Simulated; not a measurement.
The numbers below are computed, except where a source is named.
Kinetic energies: the exact non-interacting value of the Kohn-Sham orbitals and orbital-free approximations, in hartree. Species: Se4+ [Ar] 3d10 4s2; Re2+ [Xe] 4f14 5d5; Ac3+ [Rn]; Ba+ [Xe] 6s1; Cs4+ [Kr] 4d10 5s2 5p3. Level of theory: non-relativistic Kohn-Sham, exchange-only B88, spin-polarised, spherical densities, point nucleus (a radial shooting solver on a logarithmic mesh with Libxc functionals). Every spin shell is full or empty, so the densities are truly spherical. Functionals are evaluated on that one density, not self-consistently.

functional         Se4+     Re2+     Ac3+      Ba+     Cs4+
exact           2396.24  15784.3  23721.1  7883.40  7550.25
Thomas-Fermi     2251.7    15035    22667   7477.1   7159.7
von Weizsacker   1135.7   5715.0   8101.4   3157.2   3044.0
TF + vW          3387.4    20750    30768    10634    10204
TF + vW/5        2478.8    16178    24287   8108.6   7768.5
LC94             2396.1    15782    23731   7886.1   7553.7
APBEK            2398.0    15786    23736   7889.8   7557.3
revAPBEK         2403.4    15809    23766   7903.0   7570.0
Perdew 92        2378.1    15671    23568   7828.6   7498.6
Thakkar          2384.2    15659    23533   7832.7   7503.0
Pearson          2368.8    15644    23533   7811.1   7481.2
LKT              2931.7    18355    27350   9329.1   8947.0
PG1              2819.8    17789    26547   9016.4   8645.6
DePristo-Kress   2393.5    15749    23677   7872.2   7540.5
Ernzerhof        2386.5    15704    23614   7848.3   7517.8

Run times: 5 timed runs behind this took 0.24 to 0.42 s of wall time each (median 0.33 s), on one thread (processor not recorded).
